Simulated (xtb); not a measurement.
tin monoxide (OSn), singlet, geometry from GFN2-xTB (such geometries of metal compounds can be far from the true shape).

Here is a job for xtb.
```
$ xtb mol.xyz --gfn 2 --alpb acetonitrile --json

# file mol.xyz
2

Sn    -0.00000000    -0.00000000    -0.24879316
O      0.00000000     0.00000000     1.55495727
```

Problem. What does this run give for the dipole moment, partial charges in atom order, total energy?

Solution. 
* **dipole moment**: 6.93 D
* **partial charges in atom order**: Sn1 0.47, O2 -0.47
* **total energy**: -6.1910 Eh
